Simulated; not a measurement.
Pulling on the Al1–H2 bond in AlH5O2 (SMILES O.[OH][AlH2]) (multiplicity 1 held, fragments rigid). Energies count from the point at 1.584 Å.
Geometry at that point (charge 0, multiplicity 1):
```xyz
8

Al     0.6369    -0.3381    -0.2165
H      1.1816    -1.6142     0.5474
H      1.6371     0.6731    -0.9246
O     -0.9788    -0.4324    -0.8683
H     -1.4064    -1.2539    -1.1093
O     -0.1270     0.9155     1.1627
H     -1.0434     0.9007     0.8291
H      0.1975     1.8242     1.1170
```

Restricted levels (R-, RO-) in cc, def2 and unpolarised 6-31G sets keep to the state of the molecule at rest. U- levels take the lowest unrestricted solution at each point, which mixes spins at long bonds. Active spaces are followed from a long bond inwards. Levels need not reach the same state.

Frozen-core correlation.

Run with an electronic-structure code (Gaussian orbitals). Each number belongs to the level named beside it.

Energies in eV.

```tsv
R (Å)	U-HF/cc-pV(D+d)Z	R-MP2/cc-pV(D+d)Z	U-CCSD/cc-pV(D+d)Z	R-CCSD(T)/cc-pV(D+d)Z	FIC-MRCISD+Q on CASSCF(2,2)/cc-pV(D+d)Z
1.267	1.09	1.07	1.07	1.07	1.07
1.426	0.22	0.21	0.21	0.21	0.21
1.584	0.00	0.00	0.00	0.00	0.00
1.742	0.14	0.14	0.13	0.13	0.13
1.901	0.47	0.46	0.45	0.44	0.44
2.138	1.13	1.10	1.06	1.04	1.04
2.376	1.84	1.78	1.69	1.67	1.66
2.772	2.64	2.82	2.63	2.56	2.56
3.168	2.96	3.67	3.31	3.19	3.19
3.643	3.10	4.44	3.73	3.57	3.62
4.277	3.15	5.06	3.86	3.60	3.83
5.068	3.16	5.29	3.89	3.36	3.89
```

Doubts at one or more of the structures used: a spin-contaminated determinant (U-HF/cc-pV(D+d)Z, U-CCSD/cc-pV(D+d)Z); a restricted determinant that unrestricted orbitals would lower (R-MP2/cc-pV(D+d)Z, R-CCSD(T)/cc-pV(D+d)Z); T1 above 0.05 (U-CCSD/cc-pV(D+d)Z, R-CCSD(T)/cc-pV(D+d)Z); other coupled-cluster roots lie near (R-CCSD(T)/cc-pV(D+d)Z).

The program is a code for electronic structure.
